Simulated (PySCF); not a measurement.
The complex [Mo(CN)6]3- (charge -3) contains Mo(III), shell d3. The structure is a PBE0-D3(BJ)/def2-SVP, IEF-PCM water geometry optimised for multiplicity 4; coordination octahedral, point group Oh, metal–donor distances 2.17 Å.

The d shell alone is too small an active space for [Mo(CN)6]3- (an active orbital has only 0.55 squared overlap with the free ion's shell): its levels, fitted parameters, g values and moments show what this model gives and aren't sound predictions.

```
13

Mo    0.000    0.000    0.000
C     0.000    2.174    0.000
N     0.000    3.344    0.000
C     0.000   -2.174    0.000
N     0.000   -3.344    0.000
C     0.000    0.000    2.174
N     0.000    0.000    3.344
C     0.000    0.000   -2.174
N     0.000    0.000   -3.344
C     2.174    0.000    0.000
N     3.344    0.000    0.000
C    -2.174    0.000    0.000
N    -3.344    0.000    0.000
```

Method (PySCF 2.14, density fitting): CASSCF(3,5) with orbitals averaged over all microstates of the shell, strongly contracted NEVPT2 on the averaged canonical orbitals; basis x2c-TZVPall on the metal, x2c-SVPall elsewhere; spin-free X2C; IEF-PCM water; spin-orbit coupling by state interaction with the mean-field operator over all roots.

Q: What is the ground state?

A: 4A2g (S = 3/2, orbital degeneracy 1), with 3.0 electrons in the lower (t2g-type) set and 0.0 in the upper (eg-type) set, by NEVPT2.

Q: List the excited states of the same spin.

A: By NEVPT2: 4T2g at 44948 cm⁻¹ (222 nm); 4T1g at 49805 cm⁻¹ (201 nm); 4T1g at 90599 cm⁻¹. All are electric-dipole forbidden at this geometry.

Q: Which is the lowest state of another spin?

A: 2Eg at 10202 cm⁻¹ by NEVPT2; CASSCF alone puts it at 12109 cm⁻¹ above the same ground state.

Q: What ligand-field parameters describe the result?

A: At CASSCF level (the NEVPT2 levels don't fit a ligand-field model well): orbital energies 0, 0, 0, 41031, 41031 cm⁻¹; 10Dq = 41031 cm⁻¹; B = 565 cm⁻¹; C = 2302 cm⁻¹; B over its free-ion value at the same level 0.692; rms of the fit 466 cm⁻¹; ζ = 630 cm⁻¹ (free ion 788).

Q: What magnetic behaviour follows?

A: The ground multiplet follows a spin Hamiltonian with S = 3/2, g = 1.978, 1.978, 1.978, D = 0 (spin-orbit part alone); the lowest levels hold 100 % of the spin-free ground state. μeff is 3.83 μB at 300 K and 3.83 μB at 10 K; the spin-only value is 3.88 μB.

NEVPT2 on the d shell alone tends to put d–d bands too high for such charged or covalently bound ions.

The job took 49 s on one thread of Arm Neoverse V1 (shared host), with 231 basis functions and a peak of 1.1 GiB, launched as `OMP_NUM_THREADS=1 python lf_run.py task.json out`.
